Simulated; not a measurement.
Reactions of `CB[NH][AlH][CH3]`.

Gas-phase electronic energies from the program, PBE0-D4/def2-TZVP geometries. CBS: MP2 limit from def2 TZ/QZ plus the TZ coupled-cluster correction, frozen cores. This one scheme is used for every species. Functionals use def2-TZVPP. B3LYP here is the variant with VWN-RPA as its local correlation; programs differ in this. For Br, Ge, Se outer-core shells are correlated without core-valence functions, which leaves a few kJ/mol of doubt a bond. Scalar relativity is left out up to krypton. Each species was taken in one conformer, which may not be the lowest. Close contacts that the SMILES don't draw, and that count in the energies: H···Al 1.95 Å in `CB[NH][AlH2]`.

| reaction | CCSD(T)/CBS(def2) (kcal/mol) |
| --- | --- |
| `CB[NH][AlH][CH3]` + `C[SiH2][GeH2][CH3]` → `[CH3][AlH][GeH2][CH3]` + `CBN[SiH2]C` | 7.0 |
| `CB[NH][AlH][CH3]` + `N=C(O)F` → `C/N=C(/O)F` + `CB[NH][AlH2]` | 18.3 |
| `CB[NH][AlH][CH3]` + `C=CCO` → `C=[CH][AlH][CH3]` + `CBNCO` | ? |
| `CB[NH][AlH][CH3]` + `CCCCl` → `[CH3][AlH][CH2]CCl` + `CBNC` | ? |
| `CB[NH][AlH][CH3]` + `C[SeH]` → `[CH3][AlH][Se]C` + `CBN` | ? |
| `CB[NH][AlH][CH3]` + `C[SiH2]O` → `[CH3][AlH][O][SiH2]C` + `CBN` | -20.6 |
| `CB[NH][AlH][CH3]` + `CC(C)[SiH2]Cl` → `CBC(C)C` + `[CH3][AlH][NH][SiH2]Cl` | 12.3 |
| `CB[NH][AlH][CH3]` + HBr → `[CH3][AlH][Br]` + `CBN` | -22.2 |
| `CB[NH][AlH][CH3]` + `CO[SiH2]S` → `CB[NH][AlH2]` + `CO[SiH](C)S` | -2.7 |

Problem. Fill in the missing values. (An estimate is asked.)

Solution. The program gave: `CB[NH][AlH][CH3]` + `C=CCO` → `C=[CH][AlH][CH3]` + `CBNCO`: +21.4 kcal/mol; `CB[NH][AlH][CH3]` + `CCCCl` → `[CH3][AlH][CH2]CCl` + `CBNC`: +29.4 kcal/mol; `CB[NH][AlH][CH3]` + `C[SeH]` → `[CH3][AlH][Se]C` + `CBN`: -10.6 kcal/mol.

Largest T1 diagnostic: 0.013, for `N=C(O)F`.

Wall-clock times of runs on species here (2 to 16 atoms): PBE0-D4/def2-TZVPP single point (25 runs), 0.5 to 16 s each on 2 to 4 threads, plus one NVIDIA H100 GPU for 2 of the runs; PBE0-D4/def2-TZVP vibrational analysis (18 runs), 3.5 s to 4.8 min each on 2 to 4 threads, plus one NVIDIA H100 GPU for 2 of the runs. They ran on various AMD EPYC and Arm Neoverse processors (where recorded). Some hosts and some GPUs were shared, so the times are rough. The program was a development build.
